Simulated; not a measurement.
The uranium ion U3+, configuration [Rn] 5f(up 2.25, down 0.75) (fractional occupations, a model configuration). Calculated with a radial shooting solver on a logarithmic mesh with Libxc functionals: non-relativistic Kohn-Sham, PBE, spin-polarised, spherical densities, point nucleus; relativity is left out, which matters for an element this heavy.

Radial electron density D(r) = 4 pi r^2 rho(r):

```
   r/bohr * D(r) (the largest magnitude, 171, reaches the edge; | marks zero)
 0.002063 |      *
 0.002774 |          *
   0.0037 |               *
 0.004974 |                      *
 0.006688 |                             *
 0.008991 |                                   *
  0.01209 |                                     *
  0.01612 |                                    *
  0.02168 |                                   *
  0.02914 |                                       *
  0.03918 |                                                 *
  0.05268 |                                                      *
  0.07083 |                                                *
  0.09447 |                                               *
    0.127 |                                                    *
   0.1708 |                                          *
   0.2296 |                                  *
   0.3087 |                                       *
    0.415 |                         *
   0.5535 |            *
   0.7442 |           *
        1 |      *
    1.345 |   *
    1.808 | *
    2.431 |*
    3.243 *
     4.36 *
    5.862 *
```

D(r) has 4 maxima, at r = 0.0124, 0.0506, 0.127, 0.304 bohr, and minima at 0.0210, 0.0838, 0.222 bohr, inside which lie 1.91, 11.40, 30.93 electrons.

Cost: the calculation behind this took 0.35 s on one thread (processor not recorded).
